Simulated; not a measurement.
Basis-set extrapolation for C10H18 (`C1CC[C@H]2CCCC[C@H]2C1`) (PBE0-D4/def2-TZVP geometry, frozen core). Multiplicity 1, RHF reference.

```csv
,def2-TZVPP,def2-QZVPP
HF,-389.307788,-389.325162
MP2 correlation,-1.722845,-1.828178
CCSD(T) correlation,-1.888280,not run
```

Energies in hartree. Use E(X) = E(∞) + A·exp(−7.88·√X) for Hartree–Fock and E(X) = E(∞) + B·X^(−2.97) for correlation, with X = 3 and 4, and add CCSD(T) minus MP2 of the smaller set to the MP2 limit.

Q: What is the CCSD(T) energy at the basis-set limit?

A: HF limit: -389.325162 + (-0.017374) × 0.13774 = -389.32756. MP2 limit: -1.828178 + (-0.105333) × 0.74074 = -1.90620. Higher-order term: -1.888280 − (-1.722845) = -0.16543. Total: -391.39919 hartree, 5.53 eV below CCSD(T)/def2-TZVPP.

Wall-clock time of a run on this molecule: CCSD(T)/def2-TZVPP single point, 2.6 min. It ran on one NVIDIA H100 GPU, with 4 threads of AMD EPYC 7R13. Shared host and GPU; development build.
